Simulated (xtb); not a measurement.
Someone meant to run GFN2-xTB in xtb on technetium atom (Tc), sextet (GFN-xTB shapes and energies of metal compounds can be far from the true ones), atoms displaced at random by about 0.06 Å a coordinate.

xtb was given this input:
```
$ xtb mol.xyz --gfn 2 --chrg 0 --uhf 5 --opt --iterations 3 --json

# file mol.xyz
1

Tc     0.02474049     0.04616241    -0.00265444
```

It wrote (shortened):

```
          :  PC potential                    false          :
          :  electronic temp.          300.0000000     K    :
          :  accuracy                    1.0000000          :
          :  -> integral cutoff          0.2500000E+02      :
          :  -> integral neglect         0.1000000E-07      :
          :  -> SCF convergence          0.1000000E-05 Eh   :
          :  -> wf. convergence          0.1000000E-03 e    :
          :  Broyden damping             0.4000000          :
          :  net charge                          0          :
          :  unpaired electrons                  5          :
          ...................................................

 iter      E             dE          RMSdq      gap      omega  full diag
   1     -2.3610871 -0.236109E+01  0.141E+01    3.47       3.5  T
   2     -2.3610871 -0.399680E-14  0.113E+01    3.43       3.4  T
   3     -2.3610871 -0.222045E-14  0.871E+00    3.35       3.3  T

   *** convergence criteria cannot be satisfied within 3 iterations ***

         #    Occupation            Energy/Eh            Energy/eV
      -------------------------------------------------------------
         1        1.2000           -0.2841993              -7.7335
         2        1.2000           -0.2841993              -7.7335
         3        1.2000           -0.2841993              -7.7335
         4        1.2000           -0.2841993              -7.7335
         5        1.2000           -0.2841993              -7.7335
         6        1.0000           -0.1792565              -4.8778 (HOMO)
         7                         -0.0562733              -1.5313 (LUMO)
         8                         -0.0562733              -1.5313
ERROR STOP

Error termination. Backtrace:
         9                         -0.0562733              -1.5313
      -------------------------------------------------------------
                  HL-Gap            0.1229832 Eh            3.3465 eV
             Fermi-level           -0.2016406 Eh           -5.4869 eV

########################################################################
[ERROR] Program stopped due to fatal error
-3- Single point calculation terminated
-2- xtb_calculator_singlepoint: Electronic structure method terminated
-1- scf: Self consistent charge iterator did not converge
########################################################################

abnormal termination of xtb
```

Diagnose this run.

--iterations 3 is too few SCF cycles. The run doesn't converge: `-1- scf: Self consistent charge iterator did not converge`. Mend: leave the default.
```diff
-$ xtb mol.xyz --gfn 2 --chrg 0 --uhf 5 --opt --iterations 3 --json
+$ xtb mol.xyz --gfn 2 --chrg 0 --uhf 5 --opt --json
```
The mended run converges to -2.36109 Eh.
